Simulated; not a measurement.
A nudged elastic band was laid between two geometries of CH7BFN (11 atoms, charge 0, multiplicity 1).

The calculation used an electronic-structure code, RKS PBE-D4/def2-SVP.

```json
{
 "movable images": "9",
 "climbing image": "yes",
 "spring": "5.0 eV/Å²",
 "optimiser": "quadratic models (default)",
 "start path": "through a guess of the saddle point",
 "force threshold": "0.03 eV/Å",
 "iteration limit": "60",
 "end points": "relaxed"
}
```

Initial state:

```xyz
11
Properties=species:S:1:pos:R:3
B -0.061 -0.302 0.427
C 0.076 0.367 1.884
H -0.827 0.209 2.518
H 0.960 0.013 2.458
H 0.195 1.466 1.780
H 0.949 -0.250 -0.295
F -1.248 0.029 -0.259
N -0.252 -1.955 0.674
H -0.438 -2.426 -0.223
H 0.585 -2.381 1.097
H -1.056 -2.134 1.296
```

Final state:

```xyz
11
Properties=species:S:1:pos:R:3
B 0.266 -0.877 -0.604
C -0.287 0.295 2.740
H -0.996 0.501 3.565
H 0.708 0.702 3.001
H -0.647 0.769 1.809
H 1.428 -0.640 -0.881
F -0.652 0.106 -0.725
N -0.138 -2.144 -0.162
H -1.105 -2.365 0.083
H 0.514 -2.917 -0.049
H -0.206 -0.796 2.580
```

What changes between the two ends?

Bonds broken: B1–C2, N8–H11. Bonds formed: C2–H11. CH7BFN becomes BFH3N + CH4.

What energy profile does the band end with?

The run converged. The highest image is number 4 of 0 to 10, 36.2 kcal/mol above the first end and 46.6 kcal/mol above the last; the last end lies 10.4 kcal/mol below the first. A vibrational analysis at the climbing image gives one clearly imaginary mode, 1243i cm⁻¹: a first-order saddle point. The orbitals stay closed-shell, which can raise the energy where a bond breaks towards radicals; this wasn't checked here.

```csv
image,path coordinate (Å),energy (kcal/mol),B1–C2 (Å),N8–H11 (Å),C2–H11 (Å)
0,0.00,0.0,1.61,1.03,2.81
1,0.71,0.6,1.61,1.03,2.69
2,1.42,1.4,1.61,1.03,2.63
3,2.13,9.2,1.64,1.03,2.03
4,2.84,36.2,1.86,1.35,1.38
5,3.42,12.8,2.30,1.82,1.13
6,4.00,-4.1,2.73,2.21,1.10
7,4.58,-9.0,3.10,2.52,1.10
8,5.16,-10.1,3.43,2.81,1.11
9,5.74,-10.3,3.53,2.95,1.11
10,6.32,-10.4,3.59,3.06,1.11
```

What is the geometry of the highest image?


```xyz
11
Properties=species:S:1:pos:R:3
B -0.012 -0.497 0.257
C -0.107 0.176 1.989
H -1.076 0.119 2.527
H 0.733 0.067 2.706
H -0.025 1.199 1.575
H 1.102 -0.172 -0.138
F -1.112 0.001 -0.404
N -0.117 -2.034 0.582
H -1.056 -2.427 0.468
H 0.602 -2.658 0.208
H -0.049 -1.139 1.587
```

What are the harmonic wavenumbers there?

1243i, 114, 235, 307, 393, 487, 605, 678, 728, 753, 840, 949, 1017, 1079, 1201, 1221, 1226, 1382, 1448, 1474, 1851, 2480, 2969, 3071, 3085, 3458, 3571 cm⁻¹.

The run took 4.2 min on 2 threads of Intel(R) Xeon(R) Platinum 8488C (Sapphire Rapids), with other jobs on the host, peak memory 0.14 GiB.
